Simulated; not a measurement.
Reactions of `CCSC=S`.

Isolated molecules relaxed with PBE0-D4/def2-TZVP; ΔE leaves out vibrations. CCSD(T)/CBS is the MP2 limit (def2-TZVPP, def2-QZVPP) plus CCSD(T) − MP2 in def2-TZVPP, frozen cores. This one scheme is used for every species. DFT in def2-TZVPP. One conformer a species, not always the lowest.

| reaction | PBE-D4 (eV) | HF/CBS(def2) (eV) |
| --- | --- | --- |
| `CCSC=S` + `C[SiH](O)Cl` → `C[SiH](Cl)OC=S` + `CCS` | 0.43 | 0.16 |
| `CCSC=S` + `O[Si]O` → `CO[Si]O` + `CSC=S` | 0.58 | 0.48 |
| `CCSC=S` + `NCS` → `CCNCS` + `S=CS` | 0.21 | 0.12 |
| `CCSC=S` + `CCCl` → `CCC(C)Cl` + `S=CS` | -0.05 | -0.09 |
| `CCSC=S` + CH₃OH → `COC=S` + `CCS` | 0.15 | -0.10 |

Problem. Give the CCSD(T)/CBS values in the same order. (Estimate.)

Solution. Computed: 0.40, 0.65, 0.19, -0.12, 0.14 eV.

Largest T1 diagnostic: 0.018, for `S=CS`.

Wall times of runs on species here: CCSD(T)/def2-QZVPP single point (2 runs), 87 s to 2.1 min each. They ran on 2 threads (processor not recorded). Development build of the program.
